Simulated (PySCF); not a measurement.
Work out the structure from these simulated measurements.

Formula: C8H7N.

- Triplet: lowest triplet excitation (Tamm–Dancoff): 3.51 eV [TDA CAM-B3LYP/def2-SVPD]
- Couplings: largest of the computed one-bond spin–spin couplings (means over like bonds): 13C–1H +190.3, 13C–1H +182.6, 13C–1H +166.0, 13C–1H +165.9, 13C–1H +165.9, 13C–1H +165.0, 15N–1H -101.4 Hz [B3LYP/pcJ-1, spin–dipole term left out]
- Valence photoelectron: vertical ionisation energy: 7.84 eV [ΔSCF CAM-B3LYP/def2-SVPD]
- Rotational structure: rotational constants A, B, C: 3.885, 1.639, 1.153 GHz [PBE0-D3(BJ)/def2-SVP]
- UV, strongest line: among the 10 lowest singlet transitions: S4 at 6.33 eV (196 nm, f = 0.574) [TDDFT CAM-B3LYP/def2-SVPD]
- NMR, other nuclei: isotropic shieldings of nuclei other than C and H, by class: 116 (1 N) ppm [GIAO PBE0/pcSseg-1]
- 13C NMR: chemical shifts (computed TMS as zero) by class: 138.1 (1 C), 131.8 (1 C), 127.3 (1 C), 126.7 (1 C), 126.4 (1 C), 125.2 (1 C), 114.1 (1 C), 107.9 (1 C) ppm [GIAO PBE0/pcSseg-1]
- UV, first state: lowest singlet excitation: 5.02 eV (247 nm, f = 0.032) [TDDFT CAM-B3LYP/def2-SVPD]

Electronic properties: PySCF, gas phase, density fitting. Levels stand in brackets. Geometry: PBE0-D3(BJ)/def2-SVP; no solvent, vibrations or thermal averaging. NMR classes are plain means over equivalent atoms (diastereotopic ones count apart unless rotation or inversion swaps them), as if these changed places fast.

**Question.** Propose a structure and show how it fits.

**Answer.** Numbering: `[cH:1]1[cH:2][cH:3][c:4]2[nH:5][cH:6][cH:7][c:8]2[cH:9]1`. Its formula, C8H7N, gives 6 degrees of unsaturation: 2 rings and 4 π bonds in the structure found (Kekulé form). 8 carbons fall into 8 classes; from least to most shielded: ring-fusion aromatic carbon [C4] (138.1 ppm), ring-fusion aromatic carbon [C8] (131.8 ppm), aromatic CH carbon [C2] (127.3 ppm), aromatic CH next to a ring nitrogen [C6] (126.7 ppm), aromatic CH carbon [C9] (126.4 ppm), aromatic CH carbon [C1] (125.2 ppm), aromatic CH carbon [C3] (114.1 ppm), aromatic CH carbon [C7] (107.9 ppm). The other shieldings belong to: 116 ppm, pyrrole-type nitrogen [N5]. The couplings run between: +190.3 Hz, aromatic CH next to a ring nitrogen [C6] and its hydrogen; +182.6 Hz, aromatic CH carbon [C7] and its hydrogen; +166.0 Hz, aromatic CH carbon [C2] and its hydrogen; +165.9 Hz, aromatic CH carbon [C9] and its hydrogen; +165.9 Hz, aromatic CH carbon [C1] and its hydrogen; +165.0 Hz, aromatic CH carbon [C3] and its hydrogen; -101.4 Hz, pyrrole-type nitrogen [N5] and its hydrogen. The first electron is taken from the HOMO, whose largest Löwdin shares are 0.19 on an aromatic CH carbon, 0.14 on the aromatic CH next to a ring nitrogen, 0.12 on an aromatic CH carbon and 0.11 on an aromatic CH carbon. The optimised geometry has point group Cs and is an asymmetric top. Structure: indole, `c1ccc2[nH]ccc2c1`. Computed isomers that give other values at the same levels: `N#CC1=CC=CC12CC2` (lowest singlet excitation: 4.50 eV (275 nm, f = 0.167)); `Cc1ccc(C#N)cc1` (lowest singlet excitation: 5.19 eV (239 nm, f = 0.001)); `N#CCc1ccccc1` (13C chemical shifts (computed TMS as zero) by class: 136.7 (1 C), 135.3 (2 C), 135.1 (2 C), 134.2 (1 C), 122.3 (1 C), 25.2 (1 C) ppm). The assignments are read from this structure; whether some other isomer fits the data as well wasn't checked.

Wall times with 16 atoms in the input: PBE0/pcSseg-1 NMR shielding (2 runs), 20 to 26 s each; PBE0-D3(BJ)/def2-SVP geometry optimisation, 45 s; B3LYP/pcJ-1 indirect spin-spin coupling, 64 s; TDDFT CAM-B3LYP/def2-SVPD (3 runs), 90 s to 3.3 min each. They ran on one thread (processor not recorded). The times give a sense of scale, and aren't a controlled comparison.
